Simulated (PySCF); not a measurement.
Predicted microwave data (PBE0/pcSseg-1 in PySCF (dipole) on a GFN2-xTB geometry, gas phase) for one isomer of C5H4F4O:

| Property | Result |
| --- | --- |
| Rotational constants | A = 2087, B = 1073, C = 816.1 MHz |
| Dipole components | \|μa\| = 1.80 D, \|μb\| = 0.02 D, \|μc\| = 0.00 D |
| Inertial defect | -94.06 u·Å² |
| κ | -0.60 |

Question: Which candidate fits, each taken in the one conformer that was computed?
A. `[F:1][C@@H:2]1[CH2:3][C@:4]2([F:5])[O:6][C@:7]2([F:8])[C@@H:9]1[F:10]` with F1–C2–C3–C4 -95°, C2–C3–C4–F5 -162°, C3–C4–O6–C7 -99°, C4–O6–C7–F8 -114°
B. `FC1=C(C(F)(F)F)COC1`
C. `FC(F)(F)[C@@H]1C(F)=COC1`
D. `C1[C@@](COC=1)(F)C(F)(F)F`

Answer: B. It is FC1=C(C(F)(F)F)COC1, an asymmetric top, point group Cs. The candidates at the same level (rigid rotor, commonest isotopes):

```
                            SMILES  A (MHz)  B (MHz)  C (MHz)  μa (D)  μb (D)  μc (D)  Δ (u·Å²)  point group                        rotor
               FC1=C(C(F)(F)F)COC1     2087     1073    816.1    1.80    0.02    0.00    -94.06           Cs               asymmetric top
            FC1=COC[C@@H]1C(F)(F)F     1997     1212    905.2    1.20    1.13    1.36   -111.97           C1               asymmetric top
F[C@@H]1C[C@]2(F)O[C@]2(F)[C@@H]1F     1970     1338    940.8    0.33    1.95    3.53    -97.11           C1               asymmetric top
            FC(F)(F)[C@]1(F)C=COC1     2254     1108     1065    1.87    0.59    0.17   -205.81           C1  near-prolate asymmetric top
```

`F[C@@H]1C[C@]2(F)O[C@]2(F)[C@@H]1F` has B 25 % too high; `FC(F)(F)[C@]1(F)C=COC1` has C 30 % too high; `FC1=COC[C@@H]1C(F)(F)F` has B 13 % too high. In the right answer the mirror of this Cs structure is the ab plane, so μc vanishes by symmetry (the 0.01 D computed is a residue). No structure here is proved a minimum.

Time and hardware: 4 timed runs behind this (PBE0/pcSseg-1 NMR shielding; inputs of 14 atoms) took 29 to 61 s of wall time each, on one thread of Arm Neoverse N1 or Arm Neoverse V2 (where recorded). Some hosts were shared, so the times are rough.
